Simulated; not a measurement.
Values are calculated unless marked as measured or tabulated.
Species: Hs2+. Configuration: [Rn] 5f14 6d3 7s1 6f2 (not the ground configuration). Level of theory: scalar-relativistic Kohn-Sham, LDA (Slater exchange, Perdew-Wang correlation), spin-polarised, spherical densities, point nucleus; open shells are filled with parallel spins first (spin-orbit coupling, left out, can overturn this in heavy ions) (a radial shooting solver on a logarithmic mesh with Libxc functionals).

Local quantities along the radius. ELF = 1/(1 + alpha^2) is the electron localisation function; alpha = (tau - tau_W)/tau_unif compares the Pauli kinetic energy density with that of the uniform gas (summed over spins). tau is taken from the large components.

r (bohr)     ELF    alpha
0.0008922  1.000  0.01625
0.001229   1.000  0.02118
0.001706   0.999  0.02928
0.002368   0.998  0.04346
0.003287   0.995  0.07084
0.004527   0.984   0.1280
0.006284   0.933   0.2681
0.008723   0.724   0.6177
0.01211    0.397    1.234
0.01668    0.362    1.329
0.02315    0.619   0.7848
0.03214    0.754   0.5716
0.04461    0.556   0.8943
0.06143    0.352    1.357
0.08528    0.632   0.7631
0.1184     0.610   0.7994
0.1643     0.341    1.391
0.2263     0.675   0.6943
0.3142     0.527   0.9480
0.4361     0.367    1.313
0.6055     0.641   0.7487
0.8405     0.483    1.035
1.157      0.503   0.9947
1.607      0.462    1.080
2.23       0.335    1.409
3.096      0.116    2.764
4.264      0.050    4.375
5.919      0.023    6.565
8.217      0.003    19.46
11.41      0.000    155.1

On this mesh the ELF has minima near r = 0.014, 0.061, 0.16, 0.37 bohr, which separate the shells, and maxima near 0.032 (0.75), 0.10 (0.70), 0.27 (0.69), 0.61 (0.64), 1.4 (0.51).

Self-consistent cycle (total energy in hartree, residual of the potential): 1: -42583.25476, 3e+01; 2: -42602.62009, 1e+01; 3: -42603.17201, 2e+00; 4: -42601.88892, 2e-01; 5: -42601.89079, 3e-01; 6: -42601.89405, 3e-02; 7: -42601.89547, 3e-03; 8: -42601.89549, 2e-04; 9: -42601.89550, 3e-04; 10: -42601.89550, 6e-05; 11: -42601.89550, 1e-05; 12: -42601.89550, 1e-07; 13: -42601.89550, 3e-08; 14: -42601.89550, 2e-08.

Run time: the run behind this needed 0.42 s of wall time on one thread (processor not recorded).
